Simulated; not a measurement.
`NB(S)Br` + CH₃OH → `COB(N)Br` + H₂S  (ligand exchange at a B–S bond)

Calculated with an electronic-structure code (gas phase, PBE0-D4/def2-TZVP geometries, no zero-point term in ΔE). CBS: MP2 limit from def2 TZ/QZ plus the TZ coupled-cluster correction, frozen cores. This one scheme is used for every species. Functionals use def2-TZVPP. B3LYP here is the variant with VWN-RPA as its local correlation; programs differ in this. For Br outer-core shells are correlated without core-valence functions, which leaves a few kJ/mol of doubt a bond. Scalar relativity is left out up to krypton. Each species was taken in one conformer, which may not be the lowest.

`NB(S)Br`:

```xyz
7

N     0.026   -0.073    1.212
B    -0.060    0.138   -0.158
S     0.506   -1.129   -1.324
Br   -0.798    1.816   -0.787
H    -0.281    0.612    1.880
H     0.396   -0.917    1.615
H     0.211   -0.447   -2.438
```

CH₃OH:

```xyz
6

C    -0.245   -0.108    0.235
O     0.655    0.783   -0.383
H    -0.714    0.431    1.059
H     0.259   -0.991    0.648
H    -1.036   -0.443   -0.447
H     1.081    0.329   -1.112
```

`COB(N)Br`:

Cartesian coordinates in Å:
```
C 1.203 0.839 0.875
O -0.050 0.663 0.252
B -0.434 -0.467 -0.383
N -1.694 -0.553 -0.973
Br 0.747 -2.020 -0.503
H 1.357 0.104 1.669
H 2.019 0.750 0.153
H 1.212 1.840 1.306
H -2.343 0.215 -0.942
H -2.017 -1.372 -1.453
```

H₂S:

Cartesian coordinates in Å:
```
S -0.500 0.365 -0.021
H 0.557 0.191 -0.827
H -0.057 -0.556 0.848
```

Is it downhill or uphill in electronic energy at CCSD(T)/CBS, and by how much? (An estimate is asked.)

The calculation gave: Downhill: ΔE = -14.5 kcal/mol.

What do these levels give: B2PLYP, PBE, B3LYP, MP2/def2-TZVPP, SCS-MP2/def2-TZVPP, HF/def2-QZVPP? (Best estimate.)

The calculation gave: B2PLYP -15.2, PBE -12.5, B3LYP -15.4, MP2/def2-TZVPP -14.1, SCS-MP2/def2-TZVPP -14.9, HF/def2-QZVPP -18.2 kcal/mol.

Largest T1 diagnostic among the species: 0.010.

In def2-TZVPP, CCSD(T) changes the Hartree–Fock value by +2.8 kcal/mol (the triples alone add +0.6 kcal/mol) and MP2 changes it by +3.9 kcal/mol.

Wall times of runs on species here (3 to 10 atoms): PBE0-D4/def2-TZVPP single point (4 runs), 0.25 to 4.9 s each on 2 threads; CCSD(T)/def2-TZVPP single point (4 runs), 0.3 to 7.5 s each on 2 threads, plus one NVIDIA H100 GPU for 2 of the runs; PBE0-D4/def2-TZVP vibrational analysis (2 runs), 2.9 to 29 s each on 2 threads; PBE0-D4/def2-TZVP relaxation (4 runs), 0.6 to 39 s each on 2 threads, plus one NVIDIA H100 GPU for one of the runs. The processor was AMD EPYC 7R13 (where recorded). Some hosts and some GPUs were shared, so the times are rough. The program was a development build.
